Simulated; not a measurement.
No, configuration [Rn] 5f14 7s2.

Method: scalar-relativistic Kohn-Sham, LDA (Slater exchange, Perdew-Wang correlation), spin-polarised, spherical densities, finite nucleus; Fermi nuclear charge, rms radius 5.9 fm (estimated from 0.836 A^(1/3) + 0.57 fm); hard spherical wall at 6 bohr; computed with a radial shooting solver on a logarithmic mesh with Libxc functionals.

Energy parts (eV):
part                       energy
total                  -993873.83
kinetic                1227718.13
electron-nucleus      -2571550.97
Hartree                 365046.53
exchange-correlation    -15087.53

Orbitals (lengths in bohr, moments of r in powers of bohr; <r^-3> diverges for s and p1/2; r(90%) holds 90 % of the orbital's charge):
orbital	occ.	eigenvalue (eV)	r(90%)	<r^-3>
1s	2	-149828.9	0.0218	-
2s	2	-29191.06	0.0766	-
2p	6	-23249.78	0.0770	74660
3s	2	-7600.019	0.186	-
3p	6	-5988.384	0.199	18870
3d	10	-4806.127	0.188	1885
4s	2	-2042.130	0.386	-
4p	6	-1517.996	0.427	5237
4d	10	-1067.755	0.451	486.1
4f	14	-617.9420	0.451	112.7
5s	2	-470.5487	0.768	-
5p	6	-300.7399	0.882	1384
5d	10	-144.9164	1.04	108.2
6s	2	-62.2810	1.72	-
6p	6	-24.2652	2.30	194.0
5f	14	-4.3288	1.72	13.13
7s	2	-2.3696	4.40	-
6d	0	1.7977	4.19	4.211
7p	0	3.7363	4.80	31.66
6f	0	12.7778	4.95	0.6690

The highest occupied level is 7s at -2.370 eV. The density falls to 0.001 e/bohr^3 at r = 4.67 bohr.

Timing: the run behind this took 0.49 s (wall time) on one thread (processor not recorded).
